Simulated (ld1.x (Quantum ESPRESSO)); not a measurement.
Scattering properties, TM potential for radium

radium, norm-conserving Troullier–Martins (Kleinman–Bylander form), made with ld1.x (Quantum ESPRESSO) 7.5 (LDA (PZ), scalar-relativistic). Core [Xe] 4f14 5d10 6s2, reference 6p6 6d0 7s2 7p0. Waves: 7s (bound): rc 3.80 bohr; 6d (bound, empty): rc 4.20 bohr; 6p (bound): rc 2.80 bohr. Local part: the p channel. Core correction: Bessel-smoothed model core inside 1.55 bohr.

The phase is arctan(r·u′/u) with u = r·R(r), unwrapped; energies in Ry, scanned from -3 to 5 Ry. A pole is an energy at which the radial function vanishes at the test radius. The pseudo phase is shifted by a multiple of π to meet the all-electron one at the reference energy, and phase errors are pseudo minus all-electron; the curves can meet again beyond the range given. Levels narrower than the energy grid can be missing from the lists of poles.

Task: For each channel, where are the poles, and over which energies does the pseudopotential scatter like the atom?

Result:

```tsv
channel	radius (bohr)	reference energy (Ry)	poles, all-electron	poles, pseudo	unbroken range about the reference energy with phases within 0.05 rad	phase error 1 Ry above the reference energy (rad)
s	4.56	-0.25	-2.59, 0.42, 3.52	-0.51, 0.43, 2.76	-0.4 to 1.3	+0.003
p	4.56	-1.23	-1.20, 1.18, 4.56	-1.20, 1.06, 3.87	below -0.1	-0.014
d	4.56	-0.11	0.20, 2.50	0.20, 2.35	below 0.9	-0.032
```

Note: ghost state, extra bound levels that the all-electron valence spectrum of the same l lacks: s at -6.9 eV. A true bound ghost makes a file unfit for plane-wave use.

Phases in the s channel:

```
E (Ry)  all-electron   pseudo
 -3.00         1.432    1.433
 -2.76         1.423    1.426
 -2.52        -1.714    1.417
 -2.28        -1.731    1.407
 -2.04        -1.744    1.395
 -1.80        -1.760    1.379
 -1.56        -1.780    1.358
 -1.32        -1.809    1.329
 -1.08        -1.852    1.284
 -0.84        -1.929    1.202
 -0.60        -2.109    0.990
 -0.36        -2.847   -2.832
 -0.12        -4.234   -4.230
  0.12        -4.571   -4.566
  0.36        -4.693   -4.688
  0.60        -4.766   -4.762
  0.84        -4.828   -4.827
  1.08        -4.900   -4.908
  1.32        -5.014   -5.059
  1.56        -5.288   -5.622
  1.80        -6.359   -7.228
  2.04        -7.353   -7.622
  2.28        -7.604   -7.743
  2.52        -7.705   -7.808
  2.76        -7.761   -7.853
  3.00        -7.799   -7.894
  3.24        -7.827   -7.941
  3.48        -7.851   -8.008
  3.72        -7.872   -8.151
  3.96        -7.893   -8.820
  4.20        -7.915  -10.483
  4.44        -7.942  -10.775
  4.68        -7.977  -10.867
  4.92        -8.030  -10.915
```

Run time: the run behind this took 3.2 s of wall time on one thread (processor not recorded).
